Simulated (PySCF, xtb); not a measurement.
C2H7FSi3, SMILES F[SiH2]C#C[SiH2][SiH3].

Harmonic wavenumbers (cm⁻¹) from GFN2-xTB in xtb 6.7.1 at its own minimum, in rising order: 7, 15, 43, 109, 111, 217, 248, 306, 364, 406, 456, 471, 487, 509, 572, 578, 663, 728, 762, 778, 801, 811, 815, 818, 879, 2172, 2187, 2220, 2237, 2246, 2247, 2310, 2332.

Task: What does PBE-D3(BJ)/def2-SVP in PySCF 2.14.0 give at its own minimum? (An estimate is asked for; the answer gives what the named calculation found.)

Result: 9, 40, 84, 114, 117, 251, 295, 345, 363, 401, 451, 514, 568, 636, 703, 714, 740, 798, 832, 844, 884, 898, 900, 908, 934, 2146, 2154, 2159, 2163, 2173, 2180, 2199, 2204. Paired by order, the mean absolute difference is 60 cm⁻¹ and the zero-point energies are 42.8 and 43.9 kcal/mol.
